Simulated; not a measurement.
## Ligand exchange: GaH2(CH3) + Ge(SH)2 → GaH(CH3)(SH) + GeH(SH)

Species: GaH2(CH3), singlet; Ge(SH)2, singlet; GaH(CH3)(SH), singlet; GeH(SH), singlet. The partners trade H for SH: Ga–H and Ge–SH bonds give way to Ga–SH and Ge–H.

Shapes, held fixed at every level: PBE0-D4/def2-TZVP. Flexible molecules stand in one conformer, not always the lowest. Programs: an electronic-structure code. Electronic energies: no zero-point or thermal term.

```tsv
level	kind	ΔE (kJ/mol)	less CCSD(T)/def2-TZVPP	core time (sum over the molecules)
PBE-D4/def2-TZVPP	GGA	+3.4	+9.9	15 s
r2SCAN-D4/def2-TZVPP	meta-GGA	+0.8	+7.3	29 s
PBE0-D4/def2-TZVPP	global hybrid	-0.2	+6.3	18 s
wB97M-V/def2-TZVPP	range-separated hybrid	-2.1	+4.4	60 s
B2PLYP/def2-TZVPP	double hybrid	-1.8	+4.7	27 s
MP2/def2-TZVPP	perturbation theory	-1.6	+4.9	–
CCSD(T)/def2-TZVPP	coupled cluster or CI	-6.5	0.0	2.6 min
```

The highest level, CCSD(T)/def2-TZVPP, gives ΔE = -6.5 kJ/mol; the levels span -6.5 to +3.4. They disagree on the sign: 2 of 7 are positive. The column of differences is taken from that level and isn't an error. No measured value is set beside it here. Relativity is left out for Ga, Ge. Outer-core shells of Ga, Ge are correlated, in sets that cover them unevenly. CCSD(T)/def2-TZVPP lies outside the range of all other levels here, so it shouldn't be taken on trust. Core time is wall time times threads, on shared x86 and Arm servers, and rough.

Time and hardware: 26 timed runs behind this (inputs of 4 to 8 atoms) took 1.1 s to 2 min of wall time each (median 3.7 s), on 2 threads of AMD EPYC 7R13 (where recorded), plus one NVIDIA H100 GPU for one of the runs. Some hosts and some GPUs were shared, and the program was a development build.
